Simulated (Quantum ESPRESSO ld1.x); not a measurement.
Q: Fr3+, 84 electrons, occupied as [Xe] 4f14 5d10 6p4 5f2 (not the ground configuration). All-electron calculation, scalar-relativistic Kohn-Sham, LDA (Slater exchange, VWN5 correlation), spin-polarised, spherical densities, point nucleus; open shells are filled with parallel spins first. Program: ld1.x of Quantum ESPRESSO 7.5. Some entries of the table are withheld. Estimate them.

orbital  occ.  eigenvalue (eV)  r(max) (bohr)
1s up       1          -101375       0.008949
1s down     1          -101375       0.008949
2s up       1         -18572.1        0.05253
2s down     1         -18572.1        0.05253
2p up       3         -15703.2        0.04427
2p down     3         -15703.2        0.04427
3s up       1         -4604.04         0.1483
3s down     1         -4603.92         0.1483
3p up       3         -3795.96         0.1498
3p down     3         -3795.84         0.1498
3d up       5         -3034.88         0.1221
3d down     5         -3034.78         0.1221
4s up       1         -1136.43         0.3316
4s down     1         -1136.31         0.3316
4p up       3         -871.994         0.3521
4p down     3         -871.871         0.3521
4d up       5         -586.003         0.3562
4d down     5         -585.872         0.3562
4f up       7         -275.300         0.3138
4f down     7         -275.139         0.3138
5s up       1         -252.413         0.7029
5s down     1         -251.953         0.7027
5p up       3              (1)         0.7819
5p down     3              (2)         0.7814
5d up       5              (3)         0.9073
5d down     5              (4)         0.9052
6p up       3         -39.5707          1.853
6p down     1         -37.0944          1.849
5f up       2         -19.0432          1.508
5f down     0         -16.9981          1.462

A: 
(1) 5p up eigenvalue (eV): -174.009
(2) 5p down eigenvalue (eV): -173.394
(3) 5d up eigenvalue (eV): -88.0593
(4) 5d down eigenvalue (eV): -87.0487

Run time: the run behind this took 1.7 s on one thread of Intel Xeon at 2.6 GHz. The host was shared, so the time is rough.
